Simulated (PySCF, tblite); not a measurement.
Compound: C3H10O2Si2.
Atom-mapped SMILES: `[CH3:1][O:2][SiH2:3][O:4]/[CH:5]=[CH:6]/[SiH3:7]` (hydrogens: H8, H9, H10 on C1; H11, H12 on Si3; H13 on C5; H14 on C6; H15, H16, H17 on Si7)

Structure used (GFN2-xTB), in Å, numbered top down from 1:
```
atom  x, y, z in Å
C1    -3.3602    0.3857    1.0230
O2    -2.9168   -0.5165    0.0528
Si3   -1.6742   -0.4390   -0.9666
O4    -0.3249   -0.2341   -0.0736
C5     0.9747   -0.1605   -0.4178
C6     1.9485   -0.0330    0.4743
Si7    3.7609    0.0857    0.0322
H8    -4.1307   -0.1111    1.6145
H9    -2.5426    0.6923    1.6785
H10   -3.7877    1.2737    0.5508
H11   -1.7654    0.6758   -1.9129
H12   -1.7463   -1.7579   -1.5717
H13    1.1768   -0.2143   -1.4820
H14    1.6610    0.0074    1.5170
H15    3.9386   -0.1365   -1.4033
H16    4.5135   -0.9212    0.7860
H17    4.2677    1.4157    0.3878
```

Level of theory: PBE0/pcSseg-1 in PySCF (dipole) on a GFN2-xTB geometry, gas phase.

Take the most abundant isotopes and a rigid rotor. The values belong to one conformer with, in the numbering `[CH3:1][O:2][SiH2:3][O:4]/[CH:5]=[CH:6]/[SiH3:7]`, C1–O2–Si3–O4 57°, O2–Si3–O4–C5 177°, Si3–O4–C5–C6 -178°.

(1) Give the principal moments of inertia and the rotational constants in GHz.

(2) Classify the top.

(3) Is it planar, by Δ = Ic − Ia − Ib?

(4) Predict some low-J microwave lines.

Results:

(1) Ia = 79.12, Ib = 919.51, Ic = 977.05 u·Å²; 505379 MHz·u·Å²/I gives 6387, 549.6 and 517.2 MHz, that is A = 6.3873, B = 0.5496, C = 0.5172 GHz.

(2) A near-prolate asymmetric top. Ray's parameter κ = (2B − A − C)/(A − C) = -0.989; −1 is the prolate and +1 the oblate limit.

(3) Not planar: Δ = Ic − Ia − Ib = -21.58 u·Å². For a rigid frame Δ = −2 Σ m c², so Σ m c² = 10.79 u·Å² lies off the ab plane: 8.02 from hydrogen and 2.77 from heavier atoms. The atom farthest from that plane is 1.45 Å away.

(4) The dipole components are |μa| = 0.82 D, |μb| = 0.14 D, |μc| = 1.03 D. Intensities carry the squares of the components, which stand as 0.64 : 0.02 : 1.00 (a : b : c). Some lines, for components of 0.1 D or more:

```
type  branch         J(Ka,Kc)    MHz  lower level (cm⁻¹)
   a       R  4(2,3) ← 3(2,2)   4267               0.995
   c       R  5(1,4) ← 4(0,4)  11432               0.356
   b       Q  3(2,1) ← 3(1,2)  17465               0.412
   b       R  3(2,1) ← 2(1,2)  20812               0.300
   b       R  5(2,4) ← 4(1,3)  22734               0.557
   c       R  5(2,3) ← 4(1,3)  22739               0.557
   c       Q  4(3,2) ← 4(2,2)  29268               1.137
   b       Q  3(3,1) ← 3(2,2)  29270               0.995
   c       R  5(3,2) ← 4(2,2)  34603               1.137
   b       R  5(3,2) ← 4(2,3)  34605               1.137
   b       R  5(4,2) ← 4(3,1)  46312               2.113
```

Its GFN2-xTB frequencies are all real (lowest 32 cm⁻¹). No vibrational averaging or centrifugal distortion is included, and the geometry carries the error of its method. A rigid rotor knows nothing of internal rotation, which can split or shift real lines.

Time: 36 s of wall time (with the writing of density and orbital grids); peak memory 0.81 GiB. Hardware: Arm Neoverse V2, one thread, shared host with 32 logical CPUs at a one-minute load of 28. This is the PBE0/pcSseg-1 job that gave the dipole, with the shieldings it also computed.
